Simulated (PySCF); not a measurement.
A series of related molecules.

All values: PBE0/def2-SVPD (PySCF) at PBE0-D3(BJ)/def2-SVP geometries, gas phase, one conformer each. Core orbitals are frozen in the response; Δα² is half the sum of the squared differences of the principal polarisabilities.

(1) Rank by HOMO–LUMO gap, highest first.
A. `[N+](#CC[S@@](=O)C)[BH3-]`
B. `[BH3-][N+]#CCOC(C)C`
C. `[BH3-][N+]#CCB(OC)OC`
D. `[BH3-][N+]#CCOC(F)F`

(2) Rank by HOMO energy, highest first.
A. `[BH3-][N+]#CCC#N`
B. `[BH3-][N+]#CCC(=O)N(C)C`
C. `[BH3-][N+]#CCOC(F)F`
D. `[BH3-][N+]#CCB(OC)OC`

(3) Rank by vertical ionisation energy (ΔSCF), highest first.
A. `[BH3-][N+]#CCC#N`
B. `[BH3-][N+]#CC[S@](C)=O`
C. `[BH3-][N+]#CCB(OC)OC`
D. `[BH3-][N+]#CCOC(F)F`

Results:

(1) C (6.98 eV), B (6.74 eV), D (6.51 eV), A (5.97 eV).

(2) D (-7.49 eV), B (-7.70 eV), C (-7.89 eV), A (-8.12 eV).

(3) A (10.40 eV), D (10.18 eV), C (9.62 eV), B (9.48 eV).

All values together:

```tsv
SMILES	formula	μ (D)	HOMO (eV)	LUMO (eV)	α (Å³)	Δα (Å³)	electrons	α per electron (Å³)	ΔSCF removal energy (eV)
[BH3-][N+]#CCC(=O)N(C)C	C5H11BN2O	5.96	-7.70	-0.96	15.18	6.53	68	0.223	9.39
[BH3-][N+]#CCOC(F)F	C3H6BF2NO	6.92	-7.89	-1.39	10.97	6.79	62	0.177	10.18
[BH3-][N+]#CCOC(C)C	C5H12BNO	6.93	-7.68	-0.94	14.30	7.19	62	0.231	–
[BH3-][N+]#CC[S@](C)=O	C3H8BNOS	3.32	-7.77	-1.80	14.29	9.69	62	0.230	9.48
[BH3-][N+]#CCC#N	C3H5BN2	5.84	-8.12	-1.50	10.29	7.25	42	0.245	10.40
[BH3-][N+]#CCB(OC)OC	C4H11B2NO2	7.23	-7.49	-0.51	14.73	7.47	68	0.217	9.62
```

Conformers: `[BH3-:1][N+:2]#[C:3][CH2:4][C:5](=[O:6])[N:7]([CH3:8])[CH3:9]` with C3–C4–C5–O6 -122°; `[BH3-:1][N+:2]#[C:3][CH2:4][O:5][CH:6]([F:7])[F:8]` with C3–C4–O5–C6 -80°, C4–O5–C6–F7 69°; `[BH3-:1][N+:2]#[C:3][CH2:4][O:5][CH:6]([CH3:7])[CH3:8]` with C3–C4–O5–C6 -86°, C4–O5–C6–C7 -165°; `[BH3-:1][N+:2]#[C:3][CH2:4][S@:5]([CH3:6])=[O:7]` with C3–C4–S5–C6 -60°; `[BH3-:1][N+:2]#[C:3][CH2:4][B:5]([O:6][CH3:7])[O:8][CH3:9]` with C3–C4–B5–O6 -50°, C4–B5–O6–C7 1°, C4–B5–O8–C9 179°.

A dash marks a removal energy that wasn't run or isn't settled.

By how much does the ΔSCF value exceed −ε(HOMO) over the species that have both?

By 1.69 to 2.29 eV, 2.02 eV on average, over 5 species.

Cost: 6 timed runs behind this (TDDFT PBE0/def2-SVPD; inputs of 11 to 20 atoms) took 36 s to 10 min of wall time each (median 4.7 min), on one thread of various Arm Neoverse and Intel Xeon processors (where recorded). Some hosts were shared with other jobs, which can slow a run.
